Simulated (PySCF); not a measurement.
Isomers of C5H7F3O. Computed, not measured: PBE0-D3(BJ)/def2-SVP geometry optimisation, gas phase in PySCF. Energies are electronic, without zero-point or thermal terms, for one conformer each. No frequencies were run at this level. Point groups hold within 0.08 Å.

Problem. Rank from lowest to highest electronic energy at this level (kcal/mol).
A. `[CH3:1][C@@H:2]1[C@@H:3]([F:4])[C@@H:5]1[O:6][CH:7]([F:8])[F:9]` with C3–C5–O6–C7 73°, C5–O6–C7–F8 -80°
B. `[CH3:1][C@@H:2]1[C@@H:3]([F:4])[C@H:5]1[O:6][CH:7]([F:8])[F:9]` with C3–C5–O6–C7 -74°, C5–O6–C7–F8 -69°
C. `[CH3:1][CH2:2][C@@H:3]([OH:4])[C:5]([F:6])=[C:7]([F:8])[F:9]` with C1–C2–C3–O4 177°, C2–C3–O4–H 58°, C2–C3–C5–F6 92°
D. `[CH3:1][CH2:2][CH2:3][C:4](=[O:5])[C:6]([F:7])([F:8])[F:9]` with C1–C2–C3–C4 180°, C2–C3–C4–O5 0°
E. `[CH3:1][O:2][C@@H:3]1[CH2:4][C@H:5]1[C:6]([F:7])([F:8])[F:9]` with C1–O2–C3–C4 154°
F. `[CH2:1]=[CH:2][C@:3]([CH3:4])([F:5])[O:6][CH:7]([F:8])[F:9]` with C1–C2–C3–C4 -100°, C2–C3–O6–C7 65°, C3–O6–C7–F8 -123°

Solution. D (0.0), F (15.8), E (20.5), A (27.7), B (28.6), C (35.8).

As drawn, the lowest has a C=O bond, which the highest lacks; the highest has an O–H bond and a C=C bond outside aromatic rings, which the lowest lacks. Neighbours under 2.5 kcal/mol apart (C[C@@H]1[C@@H](F)[C@@H]1OC(F)F and C[C@@H]1[C@@H](F)[C@H]1OC(F)F) can change places with a better method, another conformer or zero-point energy. C[C@@H]1[C@@H](F)[C@@H]1OC(F)F and C[C@@H]1[C@@H](F)[C@H]1OC(F)F are stereoisomers, 0.9 kcal/mol apart in the conformers taken.

```
                        SMILES      E (Eh)  E rel (kcal/mol)  dipole (D)  point group       A, B, C (MHz)
              CCCC(=O)C(F)(F)F  -568.49765               0.0        2.59      near Cs  3165, 864.9, 782.2
           C=C[C@](C)(F)OC(F)F  -568.47246              15.8        2.89           C1    2225, 1336, 1023
      CO[C@@H]1C[C@H]1C(F)(F)F  -568.46490              20.5        1.55           C1   2925, 1042, 915.9
C[C@@H]1[C@@H](F)[C@@H]1OC(F)F  -568.45351              27.7        1.43           C1   2523, 1023, 850.2
 C[C@@H]1[C@@H](F)[C@H]1OC(F)F  -568.45204              28.6        3.37           C1  2990, 930.9, 832.5
         CC[C@@H](O)C(F)=C(F)F  -568.44053              35.8        1.81           C1   2074, 1215, 985.7
```

Timing: 6 timed runs behind this (PBE0-D3(BJ)/def2-SVP geometry optimisation; inputs of 16 atoms) took 88 s to 3.7 min of wall time each (median 2.2 min), on one thread of various Arm Neoverse and Intel Xeon processors. The hosts were shared with other jobs, which can slow a run.
